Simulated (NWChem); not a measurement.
|  | SMILES | formula | geometry optimised at |
|---|---|---|---|
| A | [S]=[Cd] | CdS | PBE-D3(BJ)/def2-SVP |
| B | SS | H2S2 | PBE0/def2-SVP |
| C | [In]([Cl])([Cl])[Cl] | InCl3 | PBE0/def2-SVP |
| D | [Cl][In]([I])[Cl] | InICl2 | PBE0/def2-SVP |

**Question.** Rank by static isotropic polarisability, lowest first, as NWChem gives it at PBE0/def2-SVPD; def2 core potentials past Kr.

**Answer.** B (44.2 bohr³), A (66.2 bohr³), C (76.7 bohr³), D (100.9 bohr³)
